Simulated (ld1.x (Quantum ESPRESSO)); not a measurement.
## Building the ultrasoft potential for Sb (LDA (PZ), scalar-relativistic).

ld1.x (Quantum ESPRESSO) 7.5 input, shortened:

```
&input
   title='Sb', zed=51., rel=1, dft='PZ', iswitch=3,
   config='[Kr] 4d10 5s2 5p2.75 5d-2'
 /
 &inputp
   pseudotype=3, tm=.true., lloc=2,
   nlcc=.true., rcore=1.25
 /
5
5S  1  0   2.00   0.00  1.35  1.75  0.0
5S  1  0   0.00   1.80  1.35  1.75  0.0
5P  2  1   2.75   0.00  1.25  1.70  0.0
5P  2  1   0.00  -0.10  1.25  1.70  0.0
5D  3  2  -2.00   0.05  1.90  1.90  0.0
 &test
   configts(1)='5s2 5p2.75'
 /
```

All-electron outer shells of the reference configuration (LDA (PZ), scalar-relativistic, ld1.x):

```
shell  level (eV)  outermost node (bohr)  outermost maximum (bohr)
   4d      -35.54                   0.38                      0.84
   5s      -14.94                   0.95                      1.88
   5p       -6.70                   1.04                      2.29
```

Problem. Does this generation succeed?

Solution. No. ld1.x (Quantum ESPRESSO) 7.5 stopped with "run_pseudo: Errors in PS-KS equation": the pseudo-atom solver did not find the valence states with the expected number of nodes, which is the usual sign of a ghost state. Before that it printed "Warning: n=2, l=1 expected 0 nodes, found 1".

Cost: the run behind this lasted 0.7 s of wall time on one thread (processor not recorded).
